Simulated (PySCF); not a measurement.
A survey of 15N NMR shifts

Theory: shieldings: GIAO PBE0/pcSseg-1, geometry from GFN2-xTB, in PySCF (averaged over atoms made equivalent by symmetry, fast rotation or ring inversion, non-relativistic Hamiltonian, no solvent model, a single conformation).

Shieldings were converted by a linear fit to measured shifts: 15N (scatter 6.3 ppm rms vs CH3NO2, solution or neat liquid). Occasional misses reach two or three times the rms, and more in compound classes unlike the fitted ones.

(1) Give the 15N shifts of `Cc1nccnc1Cl`, `C=C[C@@H]1CCCN1`, `C=C[C@@H]1N[C@@H]1CC`, `C/N=C/c1cccs1`.

(2) Match the shifts -36.6, -57.3, -121.2, -318.0, -352.3 ppm to `CCC(C)(C)C#N`, `C=Nc1ccccc1S`, `CSC1=C(F)N(C)CC1`, `C1CC(N2CC2)C1`, `C/N=C/c1cccs1`.

## Answers

(1) 
```
                                       compound                      environment  δ (ppm)
[CH3:1][c:2]1[n:3][cH:4][cH:5][n:6][c:7]1[Cl:8]  N3: pyridine-type ring nitrogen    -42.9
[CH3:1][c:2]1[n:3][cH:4][cH:5][n:6][c:7]1[Cl:8]  N6: pyridine-type ring nitrogen    -53.7
                                C=C[C@@H]1CCCN1                   amine nitrogen   -327.0
                           C=C[C@@H]1N[C@@H]1CC                   amine nitrogen   -356.5
                                  C/N=C/c1cccs1                   imine nitrogen    -57.3
```

(2) -36.6: C=Nc1ccccc1S (imine nitrogen); -57.3: C/N=C/c1cccs1 (imine nitrogen); -121.2: CCC(C)(C)C#N (nitrile nitrogen); -318.0: CSC1=C(F)N(C)CC1 (enamine nitrogen); -352.3: C1CC(N2CC2)C1 (amine nitrogen).

Run times: 9 timed runs behind this (PBE0/pcSseg-1 NMR shielding; inputs of 13 to 19 atoms) needed 22 to 70 s of wall time each (median 33 s), on one thread of various AMD EPYC, Arm Neoverse and Intel Xeon processors (where recorded). Some hosts were shared with other jobs.
